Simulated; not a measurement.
Values are calculated unless marked as measured or tabulated.
Task: The table gives one normalised radial function P(r) = r R(r) of Md1.5+ in [Rn] 5f12 7s1.5 (r in bohr). Code: a radial shooting solver on a logarithmic mesh with Libxc functionals. Model: scalar-relativistic Kohn-Sham, PBE, spin-unpolarised, spherical densities, finite nucleus; Fermi nuclear charge, rms radius 5.89 fm (estimated from 0.836 A^(1/3) + 0.57 fm).

r	P
0.0007958	0.0826
0.001087	0.0983
0.001497	0.1154
0.002045	0.1318
0.002794	0.1456
0.003848	0.1529
0.005257	0.1473
0.007182	0.1220
0.00989	0.0678
0.01351	-0.0151
0.01846	-0.1167
0.02542	-0.2047
0.03473	-0.2139
0.04744	-0.0917
0.06534	0.1459
0.08926	0.3100
0.1219	0.1690
0.1679	-0.2519
0.2294	-0.4138
0.3134	0.0562
0.4316	0.5990
0.5897	0.2700
0.8056	-0.6499
1.109	-1.1030
1.516	-0.8048
2.071	-0.3302
2.851	-0.0716
3.895	-0.0078
5.322	-0.0003
7.329	0.0000
10.01	0.0000

Which n and l does it have? It may be an empty orbital.

Result: n = 6, l = 0: the number of nodes gives n - l - 1 = 5, the rise at small r (about r^(l+1), flatter next to the nucleus through relativity) gives l, and the extent must fit the shell. The curve is that of 6s. 6s: eigenvalue -78.285 eV, 5 radial nodes at r = 0.0129, 0.0542, 0.140, 0.305, 0.649 bohr, <r> = 1.22 bohr, 90 % of the charge inside 1.73 bohr.

Run time: the calculation behind this took 0.18 s on one thread (processor not recorded).
